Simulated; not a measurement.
Ideal-gas functions of `C[O][Zn][NH2]` at 298.15 K and 1 bar, from a frequency run at PBE0-D4/def2-TZVP.

Molar mass 112.45 g/mol, point group Cs (symmetry number 1), electronic degeneracy 1, moments of inertia 12.02, 213.857, 220.018 u Å². Harmonic wavenumbers (cm⁻¹, unscaled): 77, 104, 109, 168, 239, 456, 555, 714, 782, 1145, 1174, 1200, 1480, 1494, 1496, 1565, 2975, 3022, 3057, 3559, 3649.

Use S(trans) = R[1.5 ln M + 2.5 ln T − 1.1517]; rotational temperatures θ = 24.2544 K / I; S(rot) = R[ln(√π/σ · √(T³/θAθBθC)) + 1.5]; for each mode x = 1.438777 ν̃/T, S = R[x/(eˣ − 1) − ln(1 − e⁻ˣ)] and H = RT x/(eˣ − 1); 1 cm⁻¹ = 0.0119627 kJ/mol; R = 8.31446 J/(mol·K).

**Question.** By hand: the entropy, in J/(mol·K).

**Answer.** Translation 167.8. Rotation: θ = 2.0178, 0.1134, 0.1102 K, giving 103.6. Vibration, mode by mode: 16.59, 14.13, 13.75, 10.28, 7.57, 3.25, 2.23, 1.21, 0.93, 0.22, 0.19, 0.17, 0.05, 0.05, 0.05, 0.04, 0.00, 0.00, 0.00, 0.00, 0.00, in all 70.7. Electronic 0.0. Sum 342.1 J/(mol·K).

**Question.** By hand: H − E and G − E in kJ/mol, counted from the electronic energy.

**Answer.** Zero-point energy ½ × 29020 × 0.0119627 = 173.6; thermal vibration 10.6; translation, rotation and pV give 4 RT = 9.9. H − E = 194.1 kJ/mol, and G − E = 194.1 − 298.15 × 342.1/1000 = 92.1 kJ/mol.

Vibration gives 21 % of the entropy, 44.5 J/(mol·K) of it from the modes under 150 cm⁻¹: soft modes count most, and the harmonic formula is weakest for them. The sum counts one conformer and one mirror image; others add a mixing term.

Wall times of runs on this molecule (9 atoms): PBE0-D4/def2-TZVP relaxation, 14 s; PBE0-D4/def2-TZVP vibrational analysis, 45 s. They ran on 4 threads of AMD EPYC 9R45. The hosts were shared, and the program was a development build.
